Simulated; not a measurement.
Species: a nucleus of charge 108.7 with 107 electrons. Configuration: [Rn] 5f14 6d5 7s2.

All-electron calculation, scalar-relativistic Kohn-Sham, BLYP, spin-unpolarised, spherical densities, point nucleus. Program: a radial shooting solver on a logarithmic mesh with Libxc functionals.

Energy parts (eV):
part                       energy
total                 -1180365.34
kinetic                1545489.52
electron-nucleus      -3130190.93
Hartree                 421935.18
exchange-correlation    -17599.11

Orbitals (lengths in bohr, moments of r in powers of bohr; <r^-3> diverges for s and p1/2):
orbital,occ.,eigenvalue (eV),<r>,<r^-3>
1s,2,-178316.0,0.01031,-
2s,2,-35787.43,0.04333,-
2p,6,-27280.62,0.04322,100800
3s,2,-9513.243,0.1129,-
3p,6,-7237.894,0.1221,26190
3d,10,-5803.209,0.1124,2395
4s,2,-2677.993,0.2413,-
4p,6,-1942.775,0.2694,7495
4d,10,-1396.429,0.2782,643.4
4f,14,-876.2361,0.2652,150.7
5s,2,-682.5963,0.4795,-
5p,6,-440.8623,0.5536,2085
5d,10,-245.1901,0.6286,155.7
6s,2,-128.9582,1.001,-
6p,6,-67.2899,1.261,383.0
5f,14,-65.8023,0.7821,24.73
7s,2,-22.5594,2.448,-
6d,5,-21.9103,1.839,15.69

The highest occupied level is 6d at -21.910 eV. The density falls to 0.001 e/bohr^3 at r = 4.09 bohr.

Run time: the calculation behind this needed 0.23 s of wall time on one thread (processor not recorded).
